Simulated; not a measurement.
A nudged elastic band was laid between two geometries of BrH2OSi (5 atoms, charge 0, multiplicity 2).

Theory: UKS B3LYP-D4/def2-SVP.

```json
{"movable images": "7", "climbing image": "yes", "spring": "5.0 eV/Å²", "optimiser": "quadratic models (default)", "start path": "through a guess of the saddle point", "force threshold": "0.05 eV/Å", "iteration limit": "59", "end points": "relaxed"}
```

Initial state:

```xyz
5
Properties=species:S:1:pos:R:3
O -1.203 0.039 -0.131
Si 0.402 0.484 -0.154
Br 1.768 -1.318 -0.031
H -1.510 -0.576 -0.811
H 0.594 1.297 1.086
```

Final state:

```xyz
5
Properties=species:S:1:pos:R:3
O -1.327 -0.337 0.977
Si -0.061 0.080 -0.030
Br 1.650 -1.351 -0.045
H -0.642 0.137 -1.400
H 0.430 1.398 0.457
```

Q: What changes between the two ends?

A: Bonds broken: O1–H4. Bonds formed: Si2–H4.

Q: What energy profile does the band end with?

A: It converged. The highest image is number 5 of 0 to 8, 2.07 eV above the first end and 0.87 eV above the last; the last end lies 1.20 eV above the first. A vibrational analysis at the climbing image gives one clearly imaginary mode, 1569i cm⁻¹: a first-order saddle point.

| image | path coordinate (Å) | energy (eV) | O1–H4 (Å) | Si2–H4 (Å) |
| --- | --- | --- | --- | --- |
| 0 | 0.00 | 0.00 | 0.97 | 2.28 |
| 1 | 0.29 | 0.03 | 0.97 | 2.27 |
| 2 | 0.58 | 0.12 | 0.97 | 2.17 |
| 3 | 0.87 | 0.45 | 0.98 | 1.94 |
| 4 | 1.17 | 1.25 | 1.09 | 1.71 |
| 5 | 1.46 | 2.07 | 1.42 | 1.59 |
| 6 | 1.79 | 1.65 | 1.82 | 1.53 |
| 7 | 2.12 | 1.29 | 2.20 | 1.50 |
| 8 | 2.45 | 1.20 | 2.52 | 1.49 |

Q: What is the geometry of the highest image?

A: 
```xyz
5
Properties=species:S:1:pos:R:3
O -1.412 -0.298 0.338
Si 0.130 0.137 0.010
Br 1.756 -1.376 0.069
H -1.101 0.048 -0.998
H 0.677 1.415 0.540
```

Q: What are the harmonic wavenumbers there?

A: 1569i, 211, 423, 446, 656, 799, 933, 1860, 2212 cm⁻¹.

The band took 11 iterations and roughly 6 core-minutes.

Time of the run: 3.1 min on 2 threads of Arm Neoverse V1, on a shared host, peak memory 0.23 GiB.
